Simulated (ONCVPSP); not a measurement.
# europium (Eu): ONCV pseudisation with PBEsol, scalar-relativistic reference atom.

* Element: Eu
* Generator: ONCVPSP 4.0.1
* Type: optimised norm-conserving Vanderbilt (ONCV)
* Functional: PBEsol
* Relativity: scalar-relativistic
* Frozen core: [Kr] 4d10
* Valence charge: 17
* Reference configuration: 4f7 5s2 5p6 5d1 6s1
* Partial waves: 5s+6s: rc 1.90 bohr, ncon 4, nbas 7, qcut 7.1 1/bohr, 2 projectors; 5p: rc 1.70 bohr, ncon 4, nbas 8, qcut 4.6 1/bohr, 2 projectors, debl 1.3 Ha; 5d: rc 3.30 bohr, ncon 4, nbas 9, qcut 4.2 1/bohr, 2 projectors, debl 3.7 Ha; 4f: rc 0.75 bohr, ncon 4, nbas 7, qcut 16.3 1/bohr, 2 projectors, debl 3.6 Ha
* Local potential: polynomial inside 0.55 bohr (lpopt 4, dvloc0 6 Ha)
* Core correction: none

All-electron outer shells of the reference configuration (PBEsol, scalar-relativistic, ld1.x):

```tsv
shell	level (eV)	outermost node (bohr)	outermost maximum (bohr)
4d	-133.78	0.27	0.57
5s	-43.65	0.67	1.23
5p	-22.81	0.72	1.41
6s	-3.31	1.67	3.69
4f	-1.80	–	0.60
5d	-1.07	0.82	2.24
```

Problem. Does the generator finish with these settings?

Solution. No. ONCVPSP 4.0.1 stopped with "sratom123: lschfb convergence ERROR n,l,iter= 4 3 4": the all-electron bound-state solver failed for one shell.

Run time: the ONCVPSP run behind this lasted 0.05 s of wall time on one thread (processor not recorded).
